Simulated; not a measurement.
C9H24Si9⁺, a nanocrystal cut from wurtzite SiC (hydrogen-capped). The state is a doublet with charge 1. Geometry PBE-D4/def2-SVP; atoms count from 1.

```xyz
42

Si    1.215    3.316   -1.297
C     2.325    2.895    0.187
C    -0.089    1.919   -1.467
Si    0.850    0.283   -1.839
Si    1.860    1.243    0.980
C     1.974   -0.128   -0.367
C    -0.444   -1.093   -2.033
Si    0.479   -2.754   -2.427
Si    1.530   -1.803    0.400
C     1.633   -3.132   -0.981
Si   -1.115    1.664    0.110
C     0.050    1.246    1.557
C    -2.386    0.273   -0.093
Si   -1.461   -1.377   -0.450
Si   -0.439   -0.399    2.361
C    -0.277   -1.737    0.986
Si   -3.442   -0.025    1.487
C    -2.249   -0.370    2.922
H     2.007    3.401   -2.571
H     0.472    4.606   -1.069
H     3.392    2.866   -0.120
H     2.240    3.684    0.966
H    -0.764    2.142   -2.323
H     1.646    0.451   -3.104
H     2.771    0.900    2.126
H     3.037   -0.143   -0.699
H    -1.132   -0.839   -2.869
H     1.249   -2.538   -3.699
H    -0.564   -3.822   -2.590
H     2.453   -2.145    1.534
H     2.695   -3.164   -1.306
H     1.388   -4.106   -0.506
H    -1.863    2.947    0.392
H    -0.034    2.035    2.341
H    -3.055    0.494   -0.954
H    -2.457   -2.487   -0.633
H     0.485   -0.727    3.500
H    -0.545   -2.708    1.460
H    -4.235    1.233    1.731
H    -4.366   -1.183    1.245
H    -2.342    0.419    3.701
H    -2.491   -1.336    3.412
```

Single mean-field runs in def2-TZVP are fitted with def2-universal-jkfit.

**Question.** Estimate the Mulliken populations of the heavy atoms from the PBE0/def2-TZVP orbitals of the program.

**Answer.** 
```csv
atom,charge (e),spin (α − β)
Si1,0.17,0.00
C2,-0.39,0.01
C3,-0.26,0.13
Si4,0.12,0.01
Si5,0.12,0.02
C6,-0.24,0.05
C7,-0.25,0.18
Si8,0.17,0.03
Si9,0.13,0.01
C10,-0.38,0.08
Si11,0.13,0.00
C12,-0.25,0.01
C13,-0.26,0.15
Si14,0.12,0.01
Si15,0.13,0.02
C16,-0.24,0.07
Si17,0.17,0.01
C18,-0.39,0.03
```
Mulliken values depend strongly on the basis.

**Question.** Where does the spin sit?

**Answer.** Summed by element: Si 0.11, C 0.71, H 0.18, of 1 unpaired in all. Largest on single atoms: C7 0.18, C13 0.15, C3 0.13.

**Question.** And the Mayer bond orders between heavy atoms (over 0.3)?

**Answer.** Si1–C2 0.97 (1.90 Å); Si1–C3 0.90 (1.92 Å); C2–Si5 1.01 (1.89 Å); C3–Si4 0.89 (1.92 Å); C3–Si11 0.95 (1.90 Å); Si4–C6 0.97 (1.90 Å); Si4–C7 0.95 (1.90 Å); Si5–C6 0.86 (1.93 Å); Si5–C12 0.92 (1.90 Å); C6–Si9 0.93 (1.90 Å); C7–Si8 0.82 (1.94 Å); C7–Si14 0.93 (1.90 Å); Si8–C10 1.00 (1.89 Å); Si9–C10 0.94 (1.92 Å); Si9–C16 0.91 (1.90 Å); Si11–C12 0.96 (1.90 Å); Si11–C13 0.96 (1.90 Å); C12–Si15 0.94 (1.89 Å); C13–Si14 0.88 (1.92 Å); C13–Si17 0.89 (1.92 Å); Si14–C16 0.98 (1.90 Å); Si15–C16 0.86 (1.93 Å); Si15–C18 1.00 (1.90 Å); Si17–C18 0.98 (1.90 Å).
